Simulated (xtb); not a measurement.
xtb input (GFN1-xTB):

```bash
xtb mol.xyz --gfn 1 --sp --chrg -1 --uhf 0
```
mol.xyz:
```
4

Si    -0.57094198     0.00991701     0.60583621
F     -1.12171734    -1.20912240    -0.38883768
F     -1.04384326     1.28641517    -0.35629868
Cl     1.61666077    -0.04908666    -0.10443998
```

Output:

```
           -------------------------------------------------
          |                Calculation Setup                |
           -------------------------------------------------

           -------------------------------------------------
          |                 G F N 1 - x T B                 |
           -------------------------------------------------

        Reference                      10.1021/acs.jctc.7b00118
      * Hamiltonian:
        H0-scaling (s, p, d)           1.850000    2.250000    2.000000
        zeta-weighting                 0.000000
      * Dispersion:
        s8                             2.400000
        a1                             0.630000
        a2                             5.000000
        s9                             0.000000
      * Repulsion:
        kExp                           1.500000
        rExp                           1.000000
      * Coulomb:
        alpha                          2.000000
        third order                    atomic
        anisotropic                    false
      * Halogen bond correction:
        rad-scale                      1.300000
        damping                        0.440000

          ...................................................
          :                      SETUP                      :
          :.................................................:
          :  # basis functions                  28          :
          :  # atomic orbitals                  26          :
          :  # shells                           10          :
          :  # electrons                        26          :
          :  # halogen bonds                     0          :
          :  max. iterations                   250          :
          :  Hamiltonian                  GFN1-xTB          :
          :  restarted?                      false          :
          :  GBSA solvation                  false          :
          :  PC potential                    false          :
          :  electronic temp.          300.0000000     K    :
          :  accuracy                    1.0000000          :
          :  -> integral cutoff          0.2500000E+02      :
          :  -> integral neglect         0.1000000E-07      :
          :  -> SCF convergence          0.1000000E-05 Eh   :
          :  -> wf. convergence          0.2000000E-04 e    :
          :  Broyden damping             0.4000000          :
          :  net charge                         -1          :
          :  unpaired electrons                  0          :
          ...................................................

 iter      E             dE          RMSdq      gap      omega  full diag
   1    -16.7644347 -0.167644E+02  0.606E+00    4.92       0.0  T
   2    -16.7999074 -0.354727E-01  0.344E+00    4.85       1.0  T
   3    -16.7999522 -0.447963E-04  0.128E+00    4.82       1.0  T
   4    -16.7999559 -0.370378E-05  0.983E-02    4.80       1.0  T
   5    -16.7999440  0.118838E-04  0.798E-02    4.80       1.0  T
   6    -16.7999687 -0.247247E-04  0.452E-03    4.80      11.1  T
   7    -16.7999687  0.289062E-08  0.355E-03    4.80      14.1  T
   8    -16.7999687 -0.339346E-07  0.149E-05    4.80    3359.1  T
   9    -16.7999687 -0.436984E-12  0.817E-06    4.80    6119.2  T

   *** convergence criteria satisfied after 9 iterations ***

         #    Occupation            Energy/Eh            Energy/eV
      -------------------------------------------------------------
         1        2.0000           -0.6605078             -17.9733
       ...           ...                  ...                  ...
         7        2.0000           -0.3040143              -8.2727
         8        2.0000           -0.2947394              -8.0203
         9        2.0000           -0.2824058              -7.6847
        10        2.0000           -0.2784951              -7.5782
        11        2.0000           -0.2663384              -7.2474
        12        2.0000           -0.2663253              -7.2471
        13        2.0000           -0.1513845              -4.1194 (HOMO)
        14                          0.0251860               0.6853 (LUMO)
        15                          0.0511455               1.3917
        16                          0.1540699               4.1925
        17                          0.2038729               5.5477
        18                          0.2045608               5.5664
       ...                                ...                  ...
        26                          0.8872677              24.1438
      -------------------------------------------------------------
                  HL-Gap            0.1765705 Eh            4.8047 eV
             Fermi-level           -0.0630992 Eh           -1.7170 eV

 SCC (total)                   0 d,  0 h,  0 min,  0.008 sec
 SCC setup                      ...        0 min,  0.000 sec (  2.018%)
 Dispersion                     ...        0 min,  0.000 sec (  0.753%)
 classical contributions        ...        0 min,  0.000 sec (  0.404%)
 integral evaluation            ...        0 min,  0.002 sec ( 26.454%)
 iterations                     ...        0 min,  0.002 sec ( 30.553%)
 molecular gradient             ...        0 min,  0.003 sec ( 36.422%)
 printout                       ...        0 min,  0.000 sec (  3.152%)

         :::::::::::::::::::::::::::::::::::::::::::::::::::::
         ::                     SUMMARY                     ::
         :::::::::::::::::::::::::::::::::::::::::::::::::::::
         :: total energy             -16.785694574910 Eh    ::
         :: gradient norm              0.015285448959 Eh/a0 ::
         :: HOMO-LUMO gap              4.804726638313 eV    ::
         ::.................................................::
         :: SCC energy               -16.799968727356 Eh    ::
         :: -> electrostatic           0.162992800865 Eh    ::
         :: repulsion energy           0.015310747042 Eh    ::
         :: dispersion energy         -0.001036594597 Eh    ::
         :: halogen bond corr.         0.000000000000 Eh    ::
         :: add. restraining           0.000000000000 Eh    ::
         :: total charge              -1.000000000000 e     ::
         :::::::::::::::::::::::::::::::::::::::::::::::::::::

           -------------------------------------------------
          |                Property Printout                |
           -------------------------------------------------

    * Orbital Energies and Occupations

         #    Occupation            Energy/Eh            Energy/eV
      -------------------------------------------------------------
         1        2.0000           -0.6605078             -17.9733
         2        2.0000           -0.5836980             -15.8832
         3        2.0000           -0.5811045             -15.8127
         4        2.0000           -0.3362373              -9.1495
         5        2.0000           -0.3106127              -8.4522
         6        2.0000           -0.3056409              -8.3169
         7        2.0000           -0.3040143              -8.2727
         8        2.0000           -0.2947394              -8.0203
         9        2.0000           -0.2824058              -7.6847
        10        2.0000           -0.2784951              -7.5782
        11        2.0000           -0.2663384              -7.2474
        12        2.0000           -0.2663253              -7.2471
        13        2.0000           -0.1513845              -4.1194 (HOMO)
        14                          0.0251860               0.6853 (LUMO)
        15                          0.0511455               1.3917
        16                          0.1540699               4.1925
        17                          0.2038729               5.5477
Note: The following floating-point exceptions are signalling: IEEE_DENORMAL
normal termination of xtb
        18                          0.2045608               5.5664
        19                          0.2074352               5.6446
        20                          0.2115546               5.7567
        21                          0.3041579               8.2766
        22                          0.3544048               9.6438
        23                          0.3725363              10.1372
        24                          0.3821345              10.3984
       ...                                ...                  ...
        26                          0.8872677              24.1438
      -------------------------------------------------------------
                  HL-Gap            0.1765705 Eh            4.8047 eV
             Fermi-level           -0.0630992 Eh           -1.7170 eV

  Mulliken/CM5 charges         n(s)   n(p)   n(d)
     1Si    0.21240  0.15058   1.580  1.497  0.711
     2F    -0.33822 -0.31952   1.795  5.543  0.000
     3F    -0.33822 -0.31952   1.795  5.543  0.000
     4Cl   -0.53597 -0.51153   1.939  5.595  0.002

Wiberg/Mayer (AO) data.
largest (>0.10) Wiberg bond orders for each atom

 ---------------------------------------------------------------------------
     #   Z sym  total        # sym  WBO       # sym  WBO       # sym  WBO
 ---------------------------------------------------------------------------
     1  14 Si   3.041 --     3 F    1.119     2 F    1.119     4 Cl   0.803
     2   9 F    1.149 --     1 Si   1.119
     3   9 F    1.149 --     1 Si   1.119
     4  17 Cl   0.826 --     1 Si   0.803
 ---------------------------------------------------------------------------

Topologies differ in total number of bonds
Writing topology from bond orders to xtbtopo.mol

 dipole moment from electron density (au)
     X       Y       Z
  -0.4577   0.0139   0.0313  total (Debye):    1.167

           -------------------------------------------------
          | TOTAL ENERGY              -16.785694574910 Eh   |
          | GRADIENT NORM               0.015285448959 Eh/α |
          | HOMO-LUMO GAP               4.804726638313 eV   |
           -------------------------------------------------

------------------------------------------------------------------------
------------------------------------------------------------------------
 total:
 SCF:
```
